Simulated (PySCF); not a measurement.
# Interval between two levels of Rn⁺ by level of theory

Rn⁺ [Xe] 4f14 5d10 6s2 6p5 [2P3/2, M_J = 3/2] → Rn⁺ [Xe] 4f14 5d10 6s1 6p6 [2S1/2, M_J = 1/2], as a difference of total energies. Calculation: PySCF 2.14, in x2c-TZVPall-2c (11s11p9d3f, 110 functions); the two-component X2C-1e Hamiltonian. Correlated levels: [Kr] 4d10 4f14 frozen; the 24 highest virtual spinors dropped. "Screened" scales the spin-orbit matrix elements by Boettger's factors to mimic the two-electron term; Breit and QED terms are absent.

| method | interval between two levels (cm⁻¹) |
| --- | --- |
| GHF (screened spin-orbit) | 146650 |
| GMP2 (screened spin-orbit) | 127110 |
